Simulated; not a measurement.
An input meant for (KMe)2 ring (C2H6K2) (charge 0, singlet; atoms displaced at random, 0.15 Å in each coordinate).

```yaml
crystal:
  periodic: [false, false, false]
  atoms:
    - {symbol: K, position_ang: [-0.225577, 0.690263, 3.036913]}
    - {symbol: C, position_ang: [3.585650, 0.995457, 0.903276]}
    - {symbol: K, position_ang: [0.522026, 0.259414, -3.710769]}
    - {symbol: C, position_ang: [-4.562499, -0.362262, -0.632234]}
    - {symbol: H, position_ang: [5.104210, -0.758252, 2.339687]}
    - {symbol: H, position_ang: [3.944870, 2.702339, 1.356634]}
    - {symbol: H, position_ang: [5.535418, 0.129426, -0.647315]}
    - {symbol: H, position_ang: [-4.506113, -2.325406, -1.269660]}
    - {symbol: H, position_ang: [-5.008571, 0.663038, -2.415424]}
    - {symbol: H, position_ang: [-6.177891, -0.403483, 0.696403]}
basis:
  gaussian: {orbitals: 6-31G}
hamiltonian: {xc: {name: B97}}
scf: {lower_state_search: off}
```

```sh
$ dft run in.yaml --threads 2 --pin off --events-out ev --progress --plain --max-ram 4352MiB
```

It prints (some lines left out):

```
Functional definition: B97
  name "B97"
  cite "Becke, J. Chem. Phys. 107, 8554 (1997) doi:10.1063/1.475007"
  parameter cx = 0.1943
  parameter cx0 = 0.8094
  parameter cx1 = 0.5073
  parameter cx2 = 0.7481
  parameter css0 = 0.1737
  parameter css1 = 2.3487
  parameter css2 = -2.4868
  parameter cos0 = 0.9454
  parameter cos1 = 0.7471
  parameter cos2 = -4.5961
  exchange = spin_sum(e_x_unif_s*poly(b97_u_x, cx0, cx1, cx2)) + cx*exact_x
  correlation = spin_sum(e_c_pw_same_spin*poly(b97_u_same, css0, css1, css2))
      + integral(e_c_pw_opposite_spin*poly(b97_u_opposite, cos0, cos1, cos2))
these checks for a lower state are left out or cut short: stability, starts, cluster_reference, orbital_swaps, neighbouring_geometries, increment
1037 factors; integrals over basis functions are off by at most 3.4e-4 eV
mean field evaluation 1: about -34786.1767 eV, gradient 1.9e1 eV
mean field evaluation 2: about -34737.0303 eV, gradient 9.1e1 eV
mean field evaluation 4: about -34782.3240 eV, gradient 2.9e1 eV
mean field evaluation 8: about -34788.2822 eV, gradient 8.5e-1 eV
mean field evaluation 16: about -34788.2950 eV, gradient 4.9e-6 eV
mean field -34788.29495093 eV, -1278.4462590935 hartree, gradient 1.9e-6 eV, S^2 0.000000; 0 other end points of the search recorded, 0 dependent functions left out
reference -34788.29502949 eV, -1278.4462619806 hartree; 28, 28 occupied and 60, 60 virtual orbitals, 1037 factors
Total energy: -34788.29502949 eV, -1278.4462619806 hartree
Checks for a lower state left out: stability, starts, cluster_reference, orbital_swaps, neighbouring_geometries, increment
```

In this input the coordinates are in bohr but typed as ångström. The calculation finished and met its thresholds. The result belongs to that input, not to the species as meant.

The 6-31G sets use Cartesian d functions.

Time and hardware: the calculation behind this (10 atoms in its input) took 6 s (wall time) on 2 threads of Arm Neoverse V1. The host was shared, and the program was a development build.
